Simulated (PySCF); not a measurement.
# Cm²⁺ (curium, charge +2) across methods

[Rn] 5f8, high-spin 7F determinant. Computed with PySCF 2.14 in cc-pwCVTZ-X2C, with scalar relativity by spin-free X2C-1e.

```csv
method,E (hartree),mean ε 6p β (eV),mean ε 5f α (eV),mean ε 5f β (eV),Σ⟨r²⟩ (bohr²),⟨S²⟩
UHF,-31218.19233,-40.857,-25.020,-19.836,54.73,12.012
PBE,-31227.79,-35.887,-17.987,-14.816,55.32,12.004
PBE0,-31226.88,-37.470,-19.938,-16.355,55.03,12.005
LDA,-31209.76,-36.308,-18.161,-14.863,55.33,12.003
```

**Question.** Estimate the same row for r2SCAN.

**Answer.** E (hartree) = -31226.75; mean ε 6p β (eV) = -36.299; mean ε 5f α (eV) = -18.089; mean ε 5f β (eV) = -14.796; Σ⟨r²⟩ (bohr²) = 55.06; ⟨S²⟩ = 12.006.

Spin-orbit coupling, absent here, splits the open shell strongly.

Run times: 5 timed runs behind this needed 5.4 to 24 s of wall time each (median 18 s), on one thread of Intel Xeon 6975P-C. The hosts were shared with other jobs. Work shared with other runs, such as the integrals, isn't counted.
